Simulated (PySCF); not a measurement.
Geometry:
| atom | x (Å) | y (Å) | z (Å) |
| --- | --- | --- | --- |
| C1 | 2.791 | -1.379 | -0.812 |
| C2 | 1.533 | -0.948 | -0.743 |
| C3 | 1.158 | 0.323 | -0.183 |
| P4 | 2.249 | 1.564 | 0.365 |
| C5 | 0.858 | 2.561 | 0.749 |
| C6 | -0.315 | 1.934 | 0.458 |
| N7 | -0.155 | 0.689 | -0.054 |
| C8 | -1.261 | -0.132 | -0.426 |
| C9 | -2.419 | -0.264 | 0.518 |
| C10 | -1.503 | -1.427 | 0.297 |
| H11 | 3.602 | -0.779 | -0.434 |
| H12 | 3.043 | -2.330 | -1.246 |
| H13 | 0.732 | -1.565 | -1.128 |
| H14 | 0.923 | 3.552 | 1.160 |
| H15 | -1.310 | 2.326 | 0.581 |
| H16 | -1.480 | -0.103 | -1.491 |
| H17 | -3.414 | -0.297 | 0.101 |
| H18 | -2.357 | 0.246 | 1.467 |
| H19 | -1.858 | -2.271 | -0.274 |
| H20 | -0.821 | -1.690 | 1.091 |

Theoretical values (PySCF 2.14.0 with density-fitted response routines): PBE0/pcSseg-1 with gauge-including orbitals, GFN2-xTB structure. One conformer, one averaged value for each set of equivalent atoms, non-relativistic, isolated molecule.

Scale: 13C, 1H against TMS; 31P vs H3PO4; 15N vs NH3 (reference shieldings calculated alike).

```json
{"atoms": "H15", "nucleus": "1H", "count": "1", "Hirshfeld charge": "0.05", "δ (ppm)": "7.23"}
{"atoms": "C1", "nucleus": "13C", "count": "1", "Hirshfeld charge": "-0.10", "δ (ppm)": "117.6"}
{"atoms": "P4", "nucleus": "31P", "count": "1", "Hirshfeld charge": "0.01", "δ (ppm)": "129.6"}
{"atoms": "C8", "nucleus": "13C", "count": "1", "Hirshfeld charge": "0.02", "δ (ppm)": "30.3"}
{"atoms": "H14", "nucleus": "1H", "count": "1", "Hirshfeld charge": "0.04", "δ (ppm)": "?"}
{"atoms": "C3", "nucleus": "13C", "count": "1", "Hirshfeld charge": "-0.03", "δ (ppm)": "176.9"}
{"atoms": "N7", "nucleus": "15N", "count": "1", "Hirshfeld charge": "0.01", "δ (ppm)": "206.2"}
{"atoms": "C6", "nucleus": "13C", "count": "1", "Hirshfeld charge": "-0.03", "δ (ppm)": "?"}
{"atoms": "H11", "nucleus": "1H", "count": "1", "Hirshfeld charge": "0.04", "δ (ppm)": "6.84"}
{"atoms": "H12", "nucleus": "1H", "count": "1", "Hirshfeld charge": "0.05", "δ (ppm)": "?"}
{"atoms": "H16", "nucleus": "1H", "count": "1", "Hirshfeld charge": "0.05", "δ (ppm)": "3.20"}
{"atoms": "H13", "nucleus": "1H", "count": "1", "Hirshfeld charge": "0.04", "δ (ppm)": "?"}
{"atoms": "C9/C10", "nucleus": "13C", "count": "2", "Hirshfeld charge": "-0.08", "δ (ppm)": "10.6"}
{"atoms": "C2", "nucleus": "13C", "count": "1", "Hirshfeld charge": "-0.06", "δ (ppm)": "?"}
{"atoms": "C5", "nucleus": "13C", "count": "1", "Hirshfeld charge": "-0.15", "δ (ppm)": "136.0"}
{"atoms": "H18/H20", "nucleus": "1H", "count": "2", "Hirshfeld charge": "0.05", "δ (ppm)": "0.96"}
{"atoms": "H17/H19", "nucleus": "1H", "count": "2", "Hirshfeld charge": "0.06", "δ (ppm)": "0.99"}
```

Problem. Estimate the values marked ?.

Solution. 
- C2: 135.5 ppm, alkene CH; the olefinic region
- C6: 135.0 ppm, aromatic CH next to a ring nitrogen
- H14: 7.27 ppm, hydrogen on an aromatic CH; aromatic region
- H13: 7.26 ppm, hydrogen on an alkene CH; attached to an sp2 carbon and in the plane of the double bond
- H12: 5.33 ppm, hydrogen on a terminal =CH2 carbon; olefinic region

Shifts are as computed. Against solution values, carbons near 30 ppm lie about +3 ppm off and those near 130 ppm about +5 ppm. Of 1211 compounds with measured shifts, 218 miss one by over three times the rms of a fit or turn the order of signals round; such compounds aren't used in these exercises. Experimental scales use liquid or dissolved standards, which lie at an offset from isolated NH3 (liquid NH3: subtract about 20 ppm) and H3PO4. Unscaled 15N shifts of sp2 nitrogen come out 20 to 40 ppm too high even then.

Run time: the PBE0/pcSseg-1 NMR shielding run behind this (20 atoms in its input) took 2.4 min (wall time) on one thread (processor not recorded).
